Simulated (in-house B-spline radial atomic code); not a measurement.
Radial electron density of Rn IV (Rn3+), [Xe] 4f14 5d10 6s2 6p3. Computed with an all-electron radial atomic-structure program (B-spline basis): scalar-relativistic (X2C) HSE06, spin-polarised, spherical fractional occupations, Fermi nucleus of rms radius 5.6915 fm.

One-electron X2C: radii and densities carry no picture-change correction, so inner-shell <1/r> comes out high (for 1s by about 2 % at Z = 33, 5 % at 54, 10 % at 75, 30 % at 118) and <r> low.

Columns: r (bohr), 4πr²n(r) (electrons per bohr), bar.

```
0.000233    4.296 #
 0.00029    5.729 ##
0.000362     7.62 ##
0.000451    10.06 ###
0.000563    13.23 ####
0.000702     17.3 #####
0.000875    22.46 ######
 0.00109    28.92 ########
 0.00136    36.99 ##########
  0.0017    46.87 ############
 0.00212    58.44 ################
 0.00264    71.54 ###################
  0.0033       86 #######################
 0.00411    100.4 ###########################
 0.00513    113.6 ##############################
  0.0064    123.6 #################################
 0.00798    128.3 ##################################
 0.00995    126.7 ##################################
  0.0124    119.5 ################################
  0.0155    110.6 #############################
  0.0193    106.7 ############################
  0.0241    114.2 ##############################
    0.03    133.8 ####################################
  0.0375    156.5 ##########################################
  0.0467    165.5 ############################################
  0.0583      153 #########################################
  0.0727      133 ###################################
  0.0906    131.7 ###################################
   0.113    150.5 ########################################
   0.141    153.5 #########################################
   0.176    121.2 ################################
   0.219    92.34 #########################
   0.274    99.44 ##########################
   0.341    107.8 #############################
   0.426    82.25 ######################
   0.531    48.07 #############
   0.662     33.5 #########
   0.826    28.92 ########
    1.03    20.79 ######
    1.28    12.11 ###
     1.6    6.868 ##
       2    4.085 #
    2.49    2.048 #
    3.11   0.6829 
    3.88    0.136 
    4.84  0.01433 
    6.03 0.0006637 
    7.52 1.218e-05
```

On this grid the curve has 4 maxima, near 0.00798, 0.0467, 0.141, 0.341 bohr.

The 6s down radial function P(r) = rR(r), positive near the nucleus:

```json
{"r (bohr)": "0.000233", "P": "0.02717"}
{"r (bohr)": "0.000362", "P": "0.03614"}
{"r (bohr)": "0.000563", "P": "0.04752"}
{"r (bohr)": "0.000875", "P": "0.06168"}
{"r (bohr)": "0.00136", "P": "0.07862"}
{"r (bohr)": "0.00212", "P": "0.09753"}
{"r (bohr)": "0.0033", "P": "0.1152"}
{"r (bohr)": "0.00513", "P": "0.125"}
{"r (bohr)": "0.00798", "P": "0.1148"}
{"r (bohr)": "0.0124", "P": "0.06805"}
{"r (bohr)": "0.0193", "P": "-0.02494"}
{"r (bohr)": "0.03", "P": "-0.1343"}
{"r (bohr)": "0.0467", "P": "-0.1567"}
{"r (bohr)": "0.0727", "P": "0.01889"}
{"r (bohr)": "0.113", "P": "0.2293"}
{"r (bohr)": "0.176", "P": "0.02737"}
{"r (bohr)": "0.274", "P": "-0.3275"}
{"r (bohr)": "0.426", "P": "0.08939"}
{"r (bohr)": "0.662", "P": "0.4765"}
{"r (bohr)": "1.03", "P": "-0.3"}
{"r (bohr)": "1.6", "P": "-0.9026"}
{"r (bohr)": "2.49", "P": "-0.51"}
{"r (bohr)": "3.88", "P": "-0.08582"}
{"r (bohr)": "6.03", "P": "-0.002943"}
```

Timing: the calculation behind this needed 2.3 s of wall time on one thread (processor not recorded).
